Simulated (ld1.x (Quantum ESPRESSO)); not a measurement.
What one change does to a pseudopotential (neptunium (Np), TM)

| Property | Result |
| --- | --- |
| Element | Np |
| Generator | ld1.x (Quantum ESPRESSO) 7.5 |
| Type | norm-conserving Troullier–Martins (Kleinman–Bylander form) |
| Functional | PBEsol |
| Relativity | scalar-relativistic |
| Frozen core | [Xe] 4f14 5d10 6s2 |
| Valence charge | 13 |
| Reference configuration | 5f4 6p6 6d2 7s1 7p0 |
| Partial waves | 7s (bound): rc 2.75 bohr; 6p (bound): rc 2.45 bohr; 6d (bound): rc 3.85 bohr; 5f (bound): rc 1.65 bohr |
| Local potential | all-electron potential smoothed inside 3.30 bohr (lloc = -2) |
| Core correction | none |

Change: wave 5f (bound): rc 1.65 bohr becomes 5f (bound): rc 1.86 bohr.

Cutoffs: the cutoffs (Ry, on a coarse ladder) from which the occupation-weighted sum of valence levels, in a spherical-Bessel basis at the reference potential, stays within 10 and 1 mRy of its value at 400 Ry; they do not see the model core or the augmentation charge, which bear on the density cutoff. Errors are all-electron minus pseudo energies relative to the spin-unpolarised reference configuration.

Q: How do hardness, ghosts and transferability respond?

A: The potential gets softer (100 Ry and 110 Ry → 90 Ry and 100 Ry); the errors of the 7 common tests hardly move; neither file shows a bound ghost. A larger radius leaves more room for a smooth pseudo-wave, so fewer plane waves are needed.

```tsv
quantity	base	changed
cutoff, loose	100 Ry	90 Ry
cutoff, tight	110 Ry	100 Ry
loose cutoff by channel (10 mRy a level)	s 8 Ry, p 15 Ry, d 8 Ry, f 90 Ry	s 8 Ry, p 15 Ry, d 8 Ry, f 80 Ry
bound ghosts	none	none
error for 5f4 6p6 6d1 7s2 7p0, meV [ΔE -2.12 eV]	+0.9	+1.0
error for 5f4 6p6 6d1 7s1 7p0, meV [ΔE 4.74 eV]	+6.8	+7.0
error for 5f4 6p6 6d1 7s0 7p0, meV [ΔE 16.97 eV]	-14	-14
error for 5f4 6p6 6d1.5 7s1.5 7p0, meV [ΔE -1.08 eV]	+0.8	+0.9
error for 5f4 6p6 6d0 7s2 7p1, meV [ΔE -0.52 eV]	-111	-111
error for 5f5 6p6 6d1 7s0 7p0, meV [ΔE 5.20 eV]	-237	-216
error for 5f4 6p5 6d1 7s2 7p0, meV [ΔE 26.34 eV]	+53	+54
s: phases at 4.21 bohr within 0.05 rad from the reference energy up to (Ry; the scan ends near 5)	0.3	0.3
p: phases at 4.21 bohr within 0.05 rad from the reference energy up to (Ry; the scan ends near 5)	-0.2	-0.2
d: phases at 4.21 bohr within 0.05 rad from the reference energy up to (Ry; the scan ends near 5)	1.0	1.0
f: phases at 4.21 bohr within 0.05 rad from the reference energy up to (Ry; the scan ends near 5)	0.5	0.5
```

Time and hardware: two timed runs behind this took 3.8 s of wall time each, on one thread (processor not recorded).
